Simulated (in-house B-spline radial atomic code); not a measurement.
The outermost shell (largest non-relativistic mean radius) with and without relativity; Dirac values are averaged over j. Computed with a B-spline radial code for spherical atoms: non-relativistic Hartree-Fock and Dirac-Hartree-Fock, averages of the configuration (point nuclei without relativity, finite nuclei with it).

For ions that NIST doesn't list, the configuration is carried over from the isoelectronic series.

```json
{"ion": "F2+", "configuration": "[He] 2s2 2p3", "outermost shell": "2s", "radius non-relativistic (bohr)": "0.91922", "radius Dirac (bohr)": "0.91804", "radius change (%)": "-0.12886", "level non-relativistic (eV)": "-79.768", "level Dirac (eV)": "-79.881", "spin-orbit splitting (eV)": "-"}
{"ion": "V2+", "configuration": "[Ar] 3d3", "outermost shell": "3d", "radius non-relativistic (bohr)": "1.2906", "radius Dirac (bohr)": "1.2968", "radius change (%)": "0.48548", "level non-relativistic (eV)": "-28.990", "level Dirac (eV)": "-28.803", "spin-orbit splitting (eV)": "0.0617"}
{"ion": "Fe2+", "configuration": "[Ar] 3d6", "outermost shell": "?", "radius non-relativistic (bohr)": "?", "radius Dirac (bohr)": "?", "radius change (%)": "?", "level non-relativistic (eV)": "?", "level Dirac (eV)": "?", "spin-orbit splitting (eV)": "?"}
{"ion": "Se2+", "configuration": "[Ar] 3d10 4s2 4p2", "outermost shell": "4p", "radius non-relativistic (bohr)": "2.0139", "radius Dirac (bohr)": "2.0054", "radius change (%)": "-0.42343", "level non-relativistic (eV)": "-30.512", "level Dirac (eV)": "-30.56", "spin-orbit splitting (eV)": "0.49565"}
{"ion": "Rb2+", "configuration": "[Ar] 3d10 4s2 4p5", "outermost shell": "4p", "radius non-relativistic (bohr)": "1.6532", "radius Dirac (bohr)": "1.6448", "radius change (%)": "-0.50595", "level non-relativistic (eV)": "-39.749", "level Dirac (eV)": "-39.836", "spin-orbit splitting (eV)": "1.0361"}
{"ion": "Tc2+", "configuration": "[Kr] 4d5", "outermost shell": "?", "radius non-relativistic (bohr)": "?", "radius Dirac (bohr)": "?", "radius change (%)": "?", "level non-relativistic (eV)": "?", "level Dirac (eV)": "?", "spin-orbit splitting (eV)": "?"}
{"ion": "Cs2+", "configuration": "[Kr] 4d10 5s2 5p5", "outermost shell": "5p", "radius non-relativistic (bohr)": "2.021", "radius Dirac (bohr)": "1.9971", "radius change (%)": "-1.1785", "level non-relativistic (eV)": "-33.530", "level Dirac (eV)": "-33.753", "spin-orbit splitting (eV)": "1.9342"}
{"ion": "Ce2+", "configuration": "[Xe] 4f2", "outermost shell": "5p", "radius non-relativistic (bohr)": "1.8384", "radius Dirac (bohr)": "1.8054", "radius change (%)": "-1.7908", "level non-relativistic (eV)": "-37.918", "level Dirac (eV)": "-38.577", "spin-orbit splitting (eV)": "2.7761"}
{"ion": "Yb2+", "configuration": "[Xe] 4f14", "outermost shell": "5p", "radius non-relativistic (bohr)": "1.516", "radius Dirac (bohr)": "1.4554", "radius change (%)": "-3.9927", "level non-relativistic (eV)": "-46.148", "level Dirac (eV)": "-48.524", "spin-orbit splitting (eV)": "6.4707"}
{"ion": "Lu2+", "configuration": "[Xe] 4f14 6s1", "outermost shell": "6s", "radius non-relativistic (bohr)": "3.4048", "radius Dirac (bohr)": "3.1905", "radius change (%)": "-6.2938", "level non-relativistic (eV)": "-18.737", "level Dirac (eV)": "-20.011", "spin-orbit splitting (eV)": "-"}
{"ion": "Pb2+", "configuration": "[Xe] 4f14 5d10 6s2", "outermost shell": "6s", "radius non-relativistic (bohr)": "2.5062", "radius Dirac (bohr)": "2.2338", "radius change (%)": "-10.869", "level non-relativistic (eV)": "-26.317", "level Dirac (eV)": "-30.173", "spin-orbit splitting (eV)": "-"}
{"ion": "Cm2+", "configuration": "[Rn] 5f8", "outermost shell": "6p", "radius non-relativistic (bohr)": "1.8231", "radius Dirac (bohr)": "1.6931", "radius change (%)": "-7.1346", "level non-relativistic (eV)": "-39.478", "level Dirac (eV)": "-44.039", "spin-orbit splitting (eV)": "12.64"}
{"ion": "Cf2+", "configuration": "[Rn] 5f10", "outermost shell": "?", "radius non-relativistic (bohr)": "?", "radius Dirac (bohr)": "?", "radius change (%)": "?", "level non-relativistic (eV)": "?", "level Dirac (eV)": "?", "spin-orbit splitting (eV)": "?"}
{"ion": "Lv2+", "configuration": "[Rn] 5f14 6d10 7s2 7p2", "outermost shell": "7p", "radius non-relativistic (bohr)": "2.8541", "radius Dirac (bohr)": "2.638", "radius change (%)": "-7.5712", "level non-relativistic (eV)": "-22.730", "level Dirac (eV)": "-24.582", "spin-orbit splitting (eV)": "9.0447"}
```

Q: Fill in the row of Fe2+.

A: outermost shell: 3d; radius non-relativistic (bohr): 1.0551; radius Dirac (bohr): 1.0599; radius change (%): 0.45814; level non-relativistic (eV): -34.760; level Dirac (eV): -34.516; spin-orbit splitting (eV): 0.16335.

Q: Fill in the row of Tc2+.

A: outermost shell: 4d; radius non-relativistic (bohr): 1.5912; radius Dirac (bohr): 1.6069; radius change (%): 0.9821; level non-relativistic (eV): -28.663; level Dirac (eV): -28.229; spin-orbit splitting (eV): 0.29703.

Q: Fill in the row of Cf2+.

A: outermost shell: 6p; radius non-relativistic (bohr): 1.7737; radius Dirac (bohr): 1.6361; radius change (%): -7.7598; level non-relativistic (eV): -40.564; level Dirac (eV): -45.819; spin-orbit splitting (eV): 14.44.

Run times: 28 timed runs behind this took 0.03 to 3.3 s of wall time each (median 0.52 s), on one thread (processor not recorded).
